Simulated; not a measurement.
A set of 12 reactions (ligand exchange), with CCSD(T)/CBS values in kJ/mol:

| reaction | ΔE |
| --- | --- |
| `[AlH2][S][SnH3]` + `CCS` → `CC[S][SnH3]` + `[AlH2][SH]` | 11.7 |
| `O=C[SiH2][SiH2][AlH2]` + `C=C=N` → `C=C=[N][AlH2]` + `O=C[SiH2][SiH3]` | -106.9 |
| `OBB[SiH3]` + `CBS` → `CBS[SiH3]` + `BBO` | -58.5 |
| `BCC(F)Br` + `CSC=N` → `BN=CSC` + `CC(F)Br` | -115.7 |
| `CNC(=O)[SiH2]Cl` + `C=C[NH][GeH3]` → `C=C[N]([GeH3])[SiH2]Cl` + `CNC=O` | -80.8 |
| `[CH3][InH]/[CH]=C\F` + CH₃NH₂ → `C[NH][InH][CH3]` + `C=CF` | -22.1 |
| `[NH2][Zr]([F])([Cl])[I]` + CH₃OH → `C[O][Zr]([NH2])([F])[I]` + HCl | 13.0 |
| `C[SiH2]O[SiH2]Cl` + `CC=N` → `C/C=N\[SiH2]Cl` + `C[SiH2]O` | 78.2 |
| `OB(Cl)CCl` + CH₃SH → `CSB(O)Cl` + `CCl` | -57.1 |
| `P[SiH]1CS1` + `OB(F)F` → `FB(F)OP` + `C1[SiH2]S1` | 56.7 |
| `CBC1=CB1` + `N[SiH](O)F` → `CBO[SiH](N)F` + `B1C=C1` | -85.9 |
| `FC[SiH2][SnH2][F]` + `OC(F)(F)F` → `[F][SnH2][O]C(F)(F)F` + `FC[SiH3]` | -19.2 |

Gas-phase electronic energies from the program, PBE0-D4/def2-TZVP geometries. CCSD(T)/CBS adds triple-zeta CCSD(T) − MP2 to the extrapolated MP2 energy (def2 sets, frozen cores). This one scheme is used for every species. Double bonds are as drawn, so ΔE can hold a change between cis and trans. Functionals use def2-TZVPP. def2 core potentials past Kr. For Br, Ge, I, In, Sn, Zr outer-core shells are correlated without core-valence functions, which leaves a few kJ/mol of doubt a bond. Scalar relativity is left out up to krypton. Each species was taken in one conformer, which may not be the lowest.

Q: Give the mean, mean absolute and largest difference (level minus CCSD(T)/CBS, kJ/mol) for: PBE-D4, r2SCAN-D4, ωB97M-V, B2PLYP, PBE, r2SCAN, PBE0, MP2/def2-TZVPP, SCS-MP2/def2-TZVPP, HF/def2-QZVPP, MP2/def2-QZVPP, SCS-MP2/def2-QZVPP, HF/CBS(def2), MP2/CBS(def2). (Estimate.)

A: The calculation gave: 
```
             level  mean  mean absolute  largest
            PBE-D4   4.7           11.1    -18.5
         r2SCAN-D4   1.4            5.4    -14.1
           ωB97M-V  -0.1            2.7     -7.1
            B2PLYP  -2.1            3.8    -11.1
               PBE   5.2           11.2     23.0
            r2SCAN   1.6            5.5    -13.9
              PBE0   5.1            8.4     16.4
    MP2/def2-TZVPP  -2.5            4.0    -13.7
SCS-MP2/def2-TZVPP  -3.4            4.6    -14.3
     HF/def2-QZVPP  -3.8           11.5    -29.6
    MP2/def2-QZVPP  -2.8            4.0    -13.9
SCS-MP2/def2-QZVPP  -3.6            4.4    -14.4
      HF/CBS(def2)  -3.9           11.6    -30.0
     MP2/CBS(def2)  -2.6            4.3    -13.4
```

The largest T1 diagnostic in the set is 0.016, for `O=C[SiH2][SiH2][AlH2]` (customary mark 0.02).

CCSD(T)/CBS is a level of theory with its own doubt, and the functionals carry their triple-zeta basis error, so these figures describe this set and don't rank the functionals.

Wall times of runs on species here (2 to 14 atoms): PBE-D4/def2-TZVPP single point (48 runs), 0.25 to 7 s each on 2 to 4 threads, plus one NVIDIA H100 GPU for 3 of the runs; B97M-V/def2-TZVPP single point (37 runs), 0.7 to 20 s each on 2 to 4 threads; PBE0-D4/def2-TZVP relaxation (48 runs), 0.65 s to 3.2 min each on 2 to 4 threads, plus one NVIDIA H100 GPU for 6 of the runs; PBE0-D4/def2-TZVP vibrational analysis (37 runs), 1.5 s to 5.6 min each on 2 to 4 threads, plus one NVIDIA H100 GPU for one of the runs. They ran on various AMD EPYC, Arm Neoverse and Intel Xeon processors (where recorded). Some hosts and some GPUs were shared, so the times are rough. The program was a development build.
